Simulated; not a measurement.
`FC#C[TeH]` and `FC#CS` differ in one element.

PBE0-D4/def2-TZVP geometries, multiplicity 1. Each molecule was computed in one conformer, which needn't be the lowest.

Elements past krypton have def2 core potentials.

```csv
property,`FC#C[TeH]`
HOMO–LUMO gap (PBE/def2-TZVPP) / eV,3.49
LUMO energy (ωB97M-V/def2-TZVPP) / eV,0.89
size of the dipole moment (B3LYP/def2-TZVPP) / D,0.83
LUMO energy (B3LYP/def2-TZVPP) / eV,-1.25
HOMO energy (B3LYP/def2-TZVPP) / eV,-6.18
zero-point energy (PBE0-D4/def2-TZVP) / kJ/mol,47.5
```

Question: What does the change do to each property? (Best estimate.)

Answer: Computed: 
```tsv
property	`FC#CS`	shift
HOMO–LUMO gap (PBE/def2-TZVPP) / eV	4.61	1.12
LUMO energy (ωB97M-V/def2-TZVPP) / eV	1.92	1.03
size of the dipole moment (B3LYP/def2-TZVPP) / D	0.89	0.06
LUMO energy (B3LYP/def2-TZVPP) / eV	-0.35	0.90
HOMO energy (B3LYP/def2-TZVPP) / eV	-6.65	-0.47
zero-point energy (PBE0-D4/def2-TZVP) / kJ/mol	54.4	6.9
```

With PBE0 the HOMO falls by 0.49 eV and the LUMO rises by 0.93 eV, so the gap widens by about 1.42 eV. PBE moves the HOMO by -0.34 eV and ωB97M-V by -0.56 eV. Dipoles are sizes alone; their direction can turn.

B3LYP here is the variant with VWN-RPA as its local correlation; programs differ in this.

Spin–orbit coupling is left out; it splits and shifts lone-pair levels of the heavy atoms by tenths of an eV.

Positive LUMOs are unbound, so they and the gaps depend on the basis.

Wall times of runs on species here (5 atoms): PBE0-D4/def2-TZVPP single point (2 runs), 1.2 to 2.2 s each; B97M-V/def2-TZVPP single point (2 runs), 3.7 to 7 s each; wB97M-V/def2-TZVPP single point (2 runs), 4.4 to 9 s each; PBE0-D4/def2-TZVP relaxation (2 runs), 11 to 23 s each; PBE0-D4/def2-TZVP vibrational analysis (2 runs), 33 to 65 s each. They ran on 2 threads of Arm Neoverse V1 or Arm Neoverse V2. The hosts were shared, and the program was a development build.
